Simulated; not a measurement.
Molecular dynamics of C2H6FNSi

Input:

```yaml
crystal:
  periodic: [false, false, false]
  atoms:
    - { symbol: F, position_ang: [-1.434817, 0.020689, 1.990049] }
    - { symbol: C, position_ang: [-0.998888, 1.135695, 1.333958] }
    - { symbol: "N", position_ang: [-0.531584, 1.186542, 0.116476] }
    - { symbol: C, position_ang: [-0.481568, -0.159603, -0.56898] }
    - { symbol: Si, position_ang: [1.306686, -0.72674, -0.759428] }
    - { symbol: H, position_ang: [-1.072546, 2.067415, 1.931987] }
    - { symbol: H, position_ang: [-0.926326, -0.024548, -1.567414] }
    - { symbol: H, position_ang: [-1.077408, -0.91734, -0.033313] }
    - { symbol: H, position_ang: [2.053091, 0.236182, -1.530589] }
    - { symbol: H, position_ang: [1.322309, -2.001438, -1.436632] }
    - { symbol: H, position_ang: [1.90615, -0.873954, 0.544487] }
basis:
  gaussian: { orbitals: STO-3G }
hamiltonian:
  xc: pbe0
  dispersion: d4
md:
  timestep: 0.5
  n_steps: 266
  ensemble: nvt_langevin
  temperature: 1000.0
  initial_velocities: maxwell_boltzmann
  seed: 377253
  friction: 0.01
scf:
  lower_state_search: "off"
```

Command:

```bash
$ dft run input.yaml --threads 1 --pin off --max-ram 2048MiB --backend cpu --events-out ev --progress --plain --runs-dir out
```

It starts from a relaxed structure.

Output, in part (step lines, the closing report, with atoms numbered from 0):

```
md step     0: t =     0.00 fs  T =   909.1 K  F+E_penalty+E_count = -14070.44716105 eV  E_kin = 1.292600 eV  (13 SCF iters)
[... lines left out ...]
Total energy: -14069.30612081 eV, -517.0374634217 hartree
Atom 0 at    -0.510595    -0.351617     1.537378 Å, force     0.093670     0.477164    -0.099455 eV/Å
Atom 1 at    -0.189043     0.972380     1.345179 Å, force    -0.478086    -0.677369    -4.285237 eV/Å
Atom 2 at    -0.156288     1.568724     0.124768 Å, force     1.043836     0.438699     3.831864 eV/Å
Atom 3 at    -0.443539     0.674912    -0.991834 Å, force     0.354992    -0.772564    -4.102091 eV/Å
Atom 4 at     1.206457    -0.430378    -1.620313 Å, force    -2.318661     0.021785     4.499264 eV/Å
Atom 5 at     0.066802     1.460471     2.265606 Å, force     0.278561     1.198392     1.062901 eV/Å
Atom 6 at    -0.853977     1.267663    -1.944078 Å, force     0.998395    -1.043972     2.580236 eV/Å
Atom 7 at    -1.254388     0.014819    -0.648230 Å, force     0.043743    -0.762944    -0.607832 eV/Å
Atom 8 at     2.449011     0.303753    -1.614523 Å, force    -0.156065     0.234881    -0.299526 eV/Å
Atom 9 at     1.010498    -1.191941    -2.819708 Å, force    -0.137173    -0.037923    -0.229462 eV/Å
Atom 10 at     1.246468    -1.316911    -0.333796 Å, force     0.276787     0.923850    -2.350663 eV/Å
Dipole moment:     0.034240    -0.253369    -0.079063 e Å
```

The steps, from the saved trajectory:

| time (fs) | T (K) | potential energy less start (eV) |
| --- | --- | --- |
| 0.0 | 909 | 0.000 |
| 4.0 | 451 | 0.681 |
| 8.0 | 358 | 0.926 |
| 12.0 | 893 | 0.367 |
| 16.0 | 621 | 0.724 |
| 20.0 | 701 | 0.885 |
| 24.0 | 826 | 0.757 |
| 28.0 | 850 | 0.728 |
| 32.0 | 827 | 0.815 |
| 36.0 | 903 | 0.919 |
| 40.0 | 688 | 1.303 |
| 44.0 | 897 | 0.982 |
| 48.0 | 1127 | 0.656 |
| 52.0 | 797 | 1.128 |
| 56.0 | 661 | 1.216 |
| 60.0 | 791 | 0.883 |
| 64.0 | 835 | 0.654 |
| 68.0 | 919 | 0.551 |
| 72.0 | 751 | 0.981 |
| 76.0 | 871 | 0.923 |
| 80.0 | 781 | 1.067 |
| 84.0 | 800 | 1.002 |
| 88.0 | 991 | 0.706 |
| 92.0 | 832 | 1.070 |
| 96.0 | 850 | 1.033 |
| 100.0 | 1293 | 0.642 |
| 104.0 | 826 | 1.329 |
| 108.0 | 871 | 1.388 |
| 112.0 | 1130 | 1.050 |
| 116.0 | 1160 | 1.017 |
| 120.0 | 1228 | 0.950 |
| 124.0 | 1095 | 1.251 |
| 128.0 | 996 | 1.382 |
| 132.0 | 1104 | 1.092 |

All steps were run. A run of 0.13 ps of so small a system gives no equilibrium averages. Limits of this set-up: minimal basis.

The same pairs are bonded in the first frame and the last. Pairs count as bonded within 1.25 times the sum of covalent radii (0.12 Å more for H–H).

Last frame:

```xyz
11
Properties=species:S:1:pos:R:3
F -0.511 -0.352 1.537
C -0.189 0.972 1.345
N -0.156 1.569 0.125
C -0.444 0.675 -0.992
Si 1.206 -0.430 -1.620
H 0.067 1.460 2.266
H -0.854 1.268 -1.944
H -1.254 0.015 -0.648
H 2.449 0.304 -1.615
H 1.010 -1.192 -2.820
H 1.246 -1.317 -0.334
```

The run took 3.6 min on 1 CPU thread of a shared host.
